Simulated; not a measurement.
Results of a calculation; reference values are marked as such.
S13+, configuration [He] 3d1 (not the ground configuration). Code: a radial shooting solver on a logarithmic mesh with Libxc functionals. Model: non-relativistic Kohn-Sham, B86b exchange with PBE correlation, spin-polarised, spherical densities, point nucleus; open shells are filled with parallel spins first.

Normalised radial functions P(r) = r R(r), r in bohr:

r	1s up	1s down	3d up
0.005305	0.6116	0.6117	0.0000
0.006584	0.7437	0.7438	0.0000
0.008106	0.8936	0.8937	0.0001
0.01006	1.0749	1.0750	0.0001
0.01239	1.2751	1.2752	0.0002
0.01537	1.5087	1.5089	0.0003
0.01893	1.7550	1.7552	0.0006
0.02349	2.0252	2.0254	0.0011
0.02892	2.2867	2.2870	0.0021
0.0359	2.5401	2.5404	0.0038
0.0442	2.7415	2.7418	0.0068
0.05485	2.8745	2.8748	0.0124
0.06753	2.8974	2.8977	0.0217
0.08382	2.7841	2.7843	0.0382
0.1032	2.5307	2.5308	0.0648
0.1281	2.1309	2.1309	0.1095
0.1577	1.6566	1.6564	0.1770
0.1957	1.1422	1.1417	0.2816
0.241	0.7004	0.6998	0.4232
0.2991	0.3557	0.3556	0.6137
0.3682	0.1519	0.1517	0.8295
0.457	0.0487	0.0484	1.0501
0.5626	0.0120	0.0119	1.1985
0.6983	0.0019	0.0019	1.2147
0.8597	0.0002	0.0002	1.0627
1.067	0.0000	0.0000	0.7686
1.314	0.0000	0.0000	0.4528
1.63	0.0000	0.0000	0.1976
2.007	0.0000	0.0000	0.0636
2.491	0.0000	0.0000	0.0128

1s up: eigenvalue -3075.8 eV, 0 radial nodes, <r> = 0.0962 bohr, 90 % of the charge inside 0.171 bohr. 1s down: eigenvalue -3075.5 eV, 0 radial nodes, <r> = 0.0962 bohr, 90 % of the charge inside 0.171 bohr. 3d up: eigenvalue -284.99 eV, 0 radial nodes, <r> = 0.748 bohr, 90 % of the charge inside 1.13 bohr.

Timing: the run behind this needed 0.07 s on one thread (processor not recorded).
